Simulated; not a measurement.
The numbers below are computed, except where a source is named.
Problem. Rf5+, 99 electrons, occupied as [Rn] 5f13. Code: a radial shooting solver on a logarithmic mesh with Libxc functionals. Model: Dirac Kohn-Sham, Slater X-alpha with alpha = 1, spin-unpolarised, spherical densities, point nucleus; open shells fill j = l - 1/2 first. Some entries of the table are withheld. Estimate them.

| orbital | occ. | eigenvalue (eV) | <r^2> (bohr^2) | <1/r> (bohr^-1) |
|---|---|---|---|---|
| 1s1/2 | 2 | -158416.4 | 0.0001794 | 158.5 |
| 2s1/2 | 2 | -31229.13 | 0.002583 | (1) |
| 2p1/2 | 2 | (2) | 0.001721 | 41.15 |
| 2p3/2 | 4 | (3) | 0.002872 | 26.38 |
| 3s1/2 | 2 | -8256.091 | 0.01685 | 14.73 |
| 3p1/2 | 2 | -7806.434 | 0.01492 | 14.59 |
| 3p3/2 | 4 | -6071.970 | 0.02089 | 10.65 |
| 3d3/2 | 4 | -5398.952 | 0.01540 | 10.56 |
| 3d5/2 | 6 | -5076.617 | 0.01694 | 9.890 |
| 4s1/2 | 2 | -2309.935 | 0.07615 | 6.307 |
| 4p1/2 | 2 | -2099.472 | 0.07473 | 6.181 |
| 4p3/2 | 4 | -1617.792 | 0.09949 | 4.835 |
| 4d3/2 | 4 | -1296.338 | 0.09562 | 4.669 |
| 4d5/2 | 6 | -1212.795 | 0.1029 | 4.431 |
| 4f5/2 | 6 | -788.0190 | 0.09059 | 4.208 |
| 4f7/2 | 8 | -764.0574 | 0.09388 | 4.119 |
| 5s1/2 | 2 | -600.9303 | 0.3036 | 2.887 |
| 5p1/2 | 2 | (4) | 0.3204 | 2.770 |
| 5p3/2 | 4 | (5) | 0.4264 | 2.246 |
| 5d3/2 | 4 | (6) | 0.4993 | 2.036 |
| 5d5/2 | 6 | (7) | 0.5401 | 1.938 |
| 6s1/2 | 2 | (8) | 1.356 | 1.242 |
| 6p1/2 | 2 | -113.6770 | 1.595 | (9) |
| 6p3/2 | 4 | -89.3588 | 2.200 | (10) |
| 5f5/2 | 6 | -87.5215 | 0.8810 | 1.509 |
| 5f7/2 | 7 | -84.1187 | 0.9246 | 1.470 |

Solution. 
(1) 2s1/2 <1/r> (bohr^-1): 41.36
(2) 2p1/2 eigenvalue (eV): -30242.61
(3) 2p3/2 eigenvalue (eV): -22967.34
(4) 5p1/2 eigenvalue (eV): -511.6327
(5) 5p3/2 eigenvalue (eV): -381.4436
(6) 5d3/2 eigenvalue (eV): -253.0261
(7) 5d5/2 eigenvalue (eV): -233.8347
(8) 6s1/2 eigenvalue (eV): -142.8005
(9) 6p1/2 <1/r> (bohr^-1): 1.131
(10) 6p3/2 <1/r> (bohr^-1): 0.9237

The run behind this needed 0.2 s of wall time on one thread (processor not recorded).
